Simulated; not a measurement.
Question: The mean radii <r> (bohr) of the occupied orbitals of an atom or ion are listed with their occupations. Calculated with a radial shooting solver on a logarithmic mesh with Libxc functionals: non-relativistic Kohn-Sham, PBE, spin-unpolarised, spherical densities, point nucleus.

| orbital | occ. | <r> |
|---|---|---|
| 1s | 2 | 0.01302 |
| 2s | 2 | 0.05403 |
| 2p | 6 | 0.04544 |
| 3s | 2 | 0.1322 |
| 3p | 6 | 0.1247 |
| 3d | 10 | 0.1071 |
| 4s | 2 | 0.2713 |
| 4p | 6 | 0.2679 |
| 4d | 10 | 0.2585 |
| 4f | 14 | 0.2367 |
| 5s | 2 | 0.5245 |
| 5p | 6 | 0.5349 |
| 5d | 10 | 0.5588 |
| 5f | 14 | 0.6161 |
| 6s | 2 | 1.063 |
| 6p | 6 | 1.135 |
| 6d | 10 | 1.362 |
| 7s | 2 | 2.587 |
| 7p | 4 | 3.148 |

Name the element and its charge.

Answer: Z = 116, livermorium, charge 0: Lv in [Rn] 5f14 6d10 7s2 7p4. The 1s radius gives Z: for a bare nucleus <r> = 1.5/Z, 0.01293 bohr for Z = 116, and screening makes it slightly larger (0.01302 here). The occupations add up to 116, and the charge is Z minus that.

Run time: the calculation behind this took 0.15 s (wall time) on one thread (processor not recorded).
